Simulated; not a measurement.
An input meant for Ge₂Cl₂⁻ (charge -1, doublet).

```yaml
crystal:
  periodic: [false, false, false]
  atoms:
    - {symbol: Ge, position_ang: [0.548084, -0.548247, 0.430719]}
    - {symbol: Ge, position_ang: [0.020798, 0.850294, 0.137074]}
    - {symbol: Cl, position_ang: [0.379048, -0.059261, -1.012562]}
    - {symbol: Cl, position_ang: [-1.042743, -0.242786, 0.613530]}
basis:
  gaussian: {orbitals: x2c-TZVPPall}
total_charge: -1
magnetization: {spin_polarized: true, initial_magnetization: 1}
hamiltonian: {xc: {name: PBE0}, dispersion: d3bjatm}
scf: {lower_state_search: off}
output: {forces: true}
```

```sh
$ dft run in.yaml --threads 4 --pin off --events-out ev --progress --plain --max-ram 4787MiB
```

It prints (some lines left out):

```
Functional definition: PBE0
1147 factors; integrals over basis functions are off by at most 8.3e-4 eV
mean field evaluation 1: about -139268.3401 eV, gradient 2.9e1 eV
mean field evaluation 2: about -139266.7702 eV, gradient 3.4e1 eV
mean field evaluation 4: about -139271.3885 eV, gradient 1.6e0 eV
mean field evaluation 8: about -139271.6974 eV, gradient 3.8e-1 eV
mean field evaluation 16: about -139271.8161 eV, gradient 1.2e0 eV
a density is far from that of the atoms, so the factors are made again for it
1202 factors; integrals over basis functions are off by at most 8.0e-4 eV
mean field -139272.00066422 eV, -5118.1516224573 hartree, gradient 2.4e-6 eV, S^2 0.754347; 0 other end points of the search recorded, 0 dependent functions left out
reference -139272.00068461 eV, -5118.1516232070 hartree; 50, 49 occupied and 130, 131 virtual orbitals, 1202 factors
Total energy: -139272.17141741 eV, -5118.1578975216 hartree
Relativity: scalar
Atom 0 at     0.548084    -0.548247     0.430719 Å, force    53.982852   -72.746949    50.014871 eV/Å
Atom 1 at     0.020798     0.850294     0.137074 Å, force    -8.734267   106.771678    16.746089 eV/Å
Atom 2 at     0.379048    -0.059261    -1.012562 Å, force    10.815213   -15.389248   -84.871022 eV/Å
Atom 3 at    -1.042743    -0.242786     0.613530 Å, force   -56.063797   -18.635481    18.110063 eV/Å
Dipole moment:    -0.103897    -0.078134    -0.094075 e Å
Checks for a lower state left out: stability, starts, cluster_reference, orbital_swaps, neighbouring_geometries, increment
```

In this input the geometry is squeezed to about two thirds of its size. The calculation finished and met its thresholds. The result belongs to that input, not to the species as meant.

DK, ANO-RCC and x2c sets are all-electron and run with scalar relativity unless a key says otherwise. The highest occupied level of an anion often lies above zero with these methods, and sets without diffuse functions describe the outer electron poorly.

Timing: the calculation behind this (4 atoms in its input) needed 10 s (wall time) on 4 threads of Arm Neoverse V2. The host was shared, so the time is rough. The program was a development build.
